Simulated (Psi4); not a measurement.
Psi4 was given this input:
```
memory 2 GB

molecule {
0 3
C     2.71370000    0.69860000   -0.02800000
O     1.44120000    0.34540000    0.44290000
C     0.72900000   -0.46100000   -0.46200000
C    -0.67420000   -0.70520000    0.07440000
O    -1.47700000    0.41840000   -0.18900000
C    -2.76110000    0.31140000    0.36370000
H     3.33360000   -0.19090000   -0.20480000
H     3.17080000    1.31310000    0.74430000
H     2.65050000    1.27010000   -0.96250000
H     1.24560000   -1.42710000   -0.59160000
H     0.65550000    0.03230000   -1.44200000
H    -1.10360000   -1.59660000   -0.41340000
H    -0.61520000   -0.89110000    1.15660000
H    -3.29860000   -0.55590000   -0.04340000
H    -2.72020000    0.21420000    1.45580000
H    -3.28990000    1.22420000    0.09910000
}

set {
  basis 6-311g**
  reference uhf
  freeze_core true
}

energy('mp2')
print_variables()
```

**Question.** What SCF-reference <S^2> does MP2/6-311G** (Psi4 1.11) give?

**Answer.** 2.029

**Question.** Predict the number of basis functions from MP2/6-311G**.

**Answer.** 168

**Question.** Estimate the nuclear repulsion energy that MP2/6-311G** returns for this input.

**Answer.** 256.5283 Eh

**Question.** Estimate the MP2 correlation energy that MP2/6-311G** returns for this input.

**Answer.** -1.0411 Eh

**Question.** What total energy does MP2/6-311G** give?

**Answer.** -307.7582 Eh

The molecule is 1,2-dimethoxyethane, whose ground state is a closed-shell singlet; the input sets a triplet, which is an excited state. These values belong to the triplet solution on which the SCF converged, which isn't shown to be the lowest triplet.
